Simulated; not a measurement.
Ge III, configuration [Ar] 3d9.5 4s2 4d0.5 (fractional occupations, a model configuration). Method: scalar-relativistic Kohn-Sham, exchange-only B88, spin-polarised, spherical densities, finite nucleus; open shells are filled with parallel spins first; Fermi nuclear charge, rms radius 4.0742 fm; computed with a radial shooting solver on a logarithmic mesh with Libxc functionals.

Unscreened Slater integrals over Kohn-Sham orbitals (hartree). They are taken over the spin-up orbitals.

integral,value
"F0(4d,4d)",0.24979
"F2(4d,4d)",0.12990
"F4(4d,4d)",0.085276
"F0(4d,4s)",0.30705
"G2(4d,4s)",0.085196
"F0(4d,3d)",0.33473
"F2(4d,3d)",0.041667
"F4(4d,3d)",0.016428
"G0(4d,3d)",0.015904
"G2(4d,3d)",0.015446
"G4(4d,3d)",0.011036
"F0(4d,3p)",0.33607
"F2(4d,3p)",0.036226
"G1(4d,3p)",0.014068
"G3(4d,3p)",0.010623
"F0(4s,4s)",0.47694
"F0(4s,3d)",0.60493
"G2(4s,3d)",0.059652
"F0(4s,3p)",0.61156
"G1(4s,3p)",0.040097
"F0(3d,3d)",1.2941
"F2(3d,3d)",0.60670
"F4(3d,3d)",0.37903
"F0(3d,3p)",1.3421
"F2(3d,3p)",0.63826
"G1(3d,3p)",0.78115
"G3(3d,3p)",0.47864
"F0(3p,3p)",1.4050
"F2(3p,3p)",0.70248

Derived for the open shells (J is the average intra-shell exchange parameter used in DFT+U). 3d: Racah B = F2/49 - 5 F4/441 = 0.008084 hartree, C = 35 F4/441 = 0.03008 hartree, C/B = 3.72, F4/F2 = 0.625, J = (F2 + F4)/14 = 0.07041 hartree. 4d: Racah B = F2/49 - 5 F4/441 = 0.001684 hartree, C = 35 F4/441 = 0.006768 hartree, C/B = 4.02, F4/F2 = 0.656, J = (F2 + F4)/14 = 0.01537 hartree.

Time and hardware: the calculation behind this took 0.35 s (wall time) on one thread (processor not recorded).
